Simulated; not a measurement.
Two members of one family (Series InEt2X), computed with an electronic-structure code in the gas phase; def2 core potentials for In, no spin–orbit coupling. The two geometries come from different levels. Binding counts from free atoms in the multiplicity of their measured ground term, without zero-point energy. A dash marks a value that wasn't run or was left out as unsound. The structures are stationary points that may keep the symmetry of their start. Remarks come from the PBE and PBE0 runs and from stability tests at other levels; not every state was tested. HOMO above LUMO (over both spins in singlets and doublets, within one spin in higher multiplets; at PBE or PBE0), or a gap under 0.15 eV within one spin, warns that the state may not be the lowest or that an electron is smeared out.

First: InEt2(nPr) (singlet, charge 0, PBE-D4/def2-SVP geometry).

```
atom   x (Å)   y (Å)   z (Å)
 In1  -0.440  -0.536  -0.011
  C2   0.831  -2.331   0.275
  C3   0.546  -3.427  -0.762
  H4   0.657  -2.712   1.304
  H5   1.893  -2.012   0.225
  H6   1.185  -4.324  -0.609
  H7  -0.507  -3.780  -0.722
  H8   0.730  -3.081  -1.801
  C9  -2.398  -0.401   1.019
 C10  -2.261   0.013   2.492
 H11  -2.891  -1.392   0.936
 H12  -3.033   0.322   0.463
 H13  -3.246   0.063   3.006
 H14  -1.637  -0.700   3.072
 H15  -1.795   1.015   2.604
 C16   0.292   1.141  -1.261
 C17   1.289   2.044  -0.519
 C18   1.806   3.210  -1.372
 H19  -0.585   1.731  -1.606
 H20   0.768   0.711  -2.170
 H21   2.156   1.445  -0.163
 H22   0.819   2.458   0.403
 H23   0.971   3.858  -1.708
 H24   2.525   3.846  -0.813
 H25   2.322   2.837  -2.282
```

```csv
level,HOMO (eV),LUMO (eV),gap (eV),vertical triplet (eV),binding per atom (eV)
PBE-D4/def2-SVP,-5.22,-1.72,3.50,–,3.96
PBE-D4/def2-TZVP,-5.29,-1.81,3.47,–,3.94
r2SCAN-D4/def2-TZVP,-5.47,-1.57,3.91,3.48,3.88
PBE0-D4/def2-SVP,-6.35,-0.99,5.36,–,3.93
PBE0-D4/def2-TZVP,-6.38,-1.08,5.29,3.75,3.90
```

Remarks: gap within one spin near zero at PBE or PBE0 (triplet), HOMO above LUMO (triplet).

Second: InEt2(OiPr) (singlet, charge 0, PBE0-D4/def2-SVP geometry).

```csv
atom,x (Å),y (Å),z (Å)
In1,-0.2080,0.6413,1.1126
C2,1.2389,1.9400,2.0603
C3,2.6567,1.6929,1.5605
H4,1.1593,1.8357,3.1541
H5,0.9072,2.9663,1.8245
H6,3.3633,2.4388,1.9643
H7,3.0290,0.7005,1.8597
H8,2.7147,1.7322,0.4634
C9,-2.1661,-0.2595,1.3849
C10,-2.1069,-1.7567,1.6769
H11,-2.7217,-0.0641,0.4532
H12,-2.6887,0.2819,2.1882
H13,-3.1181,-2.1890,1.7772
H14,-1.5989,-2.3155,0.8747
H15,-1.5729,-1.9782,2.6146
O16,0.6436,0.0913,-0.6475
C17,0.0019,-0.6036,-1.6728
C18,1.0516,-1.3476,-2.4873
C19,-0.8110,0.3474,-2.5444
H20,-0.7048,-1.3647,-1.2668
H21,1.7623,-0.6278,-2.9241
H22,0.5990,-1.9349,-3.3026
H23,1.6202,-2.0290,-1.8375
H24,-1.5900,0.8509,-1.9471
H25,-0.1521,1.1260,-2.9621
H26,-1.3083,-0.1746,-3.3767
```

Task: What does the change do? Estimate second minus first.

Result: 
| level | Δ HOMO (eV) | Δ LUMO (eV) | Δ gap (eV) | Δ vertical triplet (eV) | Δ binding per atom (eV) |
| --- | --- | --- | --- | --- | --- |
| PBE-D4/def2-SVP | -0.05 | 0.23 | 0.28 | – | 0.07 |
| PBE-D4/def2-TZVP | -0.13 | 0.21 | 0.33 | – | 0.07 |
| r2SCAN-D4/def2-TZVP | -0.18 | 0.20 | 0.39 | 0.51 | 0.06 |
| PBE0-D4/def2-SVP | -0.30 | 0.20 | 0.49 | – | 0.05 |
| PBE0-D4/def2-TZVP | -0.36 | 0.18 | 0.54 | 0.58 | 0.05 |

Remarks: gap within one spin near zero at PBE or PBE0 (triplet).

Wall time of the runs: PBE-D4/def2-SVP single point (2 runs, 25 to 26 atoms), 2.7 to 4.3 s each; PBE0-D4/def2-SVP single point (2 runs, 25 to 26 atoms), 4.2 to 7 s each; PBE-D4/def2-SVP relaxation (25 atoms), 12 s; PBE-D4/def2-TZVP single point (5 runs, 25 to 26 atoms), 4.7 to 43 s each; r2SCAN-D4/def2-TZVP single point (4 runs, 25 to 26 atoms), 9.5 s to 1.7 min each; PBE0-D4/def2-SVP relaxation (26 atoms), 61 s; PBE0-D4/def2-TZVP single point (7 runs, 25 to 26 atoms), 9 s to 3.7 min each. They ran on 4 threads of Arm Neoverse V1 or Arm Neoverse V2. Launch command: `dft run in.yaml --threads 4 --pin off --events-out ev --progress --plain --max-ram 6963MiB`. The times give a sense of scale, and aren't a controlled comparison. The hosts were shared with other jobs. The program was a development build.
